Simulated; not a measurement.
Input (RPA@PBE/cc-pVQZ):

Input:
```yaml
crystal:
  periodic: [false, false, false]
  atoms:
    - {symbol: Ge, position_ang: [0.12479530, -0.15344757, 0.38922737]}
    - {symbol: F, position_ang: [-1.03543107, 1.26251534, 0.24928679]}
    - {symbol: F, position_ang: [1.34647377, 0.50266349, -0.81396818]}
    - {symbol: F, position_ang: [-0.75475931, -1.21958748, -0.81923815]}
basis:
  gaussian:
    orbitals: cc-pVQZ
hamiltonian:
  xc: pbe
total_charge: -1
magnetization: {spin_polarized: false}
correlation: {method: rpa, electrons: outside_noble_gas}
```

Output:

```
Functional definition: PBE
integrals: 0.51 GiB planned
1458 factors; integrals over basis functions are off by at most 1.1e-3 eV
mean field: 1.46 GiB planned
mean field evaluation 1: about -64662.8153 eV, gradient 2.3e1 eV
mean field evaluation 2: about -64662.8101 eV, gradient 2.3e1 eV
mean field evaluation 4: about -64663.3248 eV, gradient 3.9e0 eV
mean field evaluation 8: about -64663.3449 eV, gradient 2.2e-2 eV
mean field evaluation 16: about -64663.3449 eV, gradient 4.4e-6 eV
mean field -64663.34490018 eV, -2376.3340946922 hartree, gradient 4.4e-6 eV, S^2 0.000000; 0 other end points of the search recorded, 0 dependent functions left out
17 core orbitals not correlated
reference -64599.04748013 eV, -2373.9712080879 hartree; 13, 13 occupied and 203, 203 virtual orbitals, 1458 factors
Total energy: -64638.91345360 eV, -2375.4362555908 hartree
```

It need not be the lowest isomer of its formula. Whether it binds its extra electron was not tested at this geometry.
